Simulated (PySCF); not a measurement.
Ligand exchange on a metal centre used in film growth or etching (Mo Cl-CH3). Isolated molecules, 0 K electronic values unless said otherwise. One relaxed conformer stands for each flexible species; it need not be the lowest.

All values below come from TPSSh-D3(BJ)/def2-TZVP // PBE-D3(BJ)/def2-SVP in PySCF. 

```tsv
species	charge on the central atom (Mulliken) (e)	LUMO (eV)	coordination number
0 of 6 Cl replaced by CH3 ([Mo(Cl)6])	0.78	-6.22	___
1 of 6 Cl replaced by CH3 ([Mo(Cl)5(CH3)])	0.70	-5.70	___
2 of 6 Cl replaced by CH3	0.67	-5.35	6
3 of 6 Cl replaced by CH3	___	-4.77	6
4 of 6 Cl replaced by CH3 ([Mo(Cl)2(CH3)4])	___	-4.45	6
6 of 6 Cl replaced by CH3 ([Mo(CH3)6])	0.82	-2.58	6
```

### Question
Complete the blanks.

### Answer

- 0 of 6 Cl replaced by CH3 ([Mo(Cl)6]), coordination number: 6
- 1 of 6 Cl replaced by CH3 ([Mo(Cl)5(CH3)]), coordination number: 6
- 3 of 6 Cl replaced by CH3, charge on the central atom (Mulliken) (e): 0.66
- 4 of 6 Cl replaced by CH3 ([Mo(Cl)2(CH3)4]), charge on the central atom (Mulliken) (e): 0.64
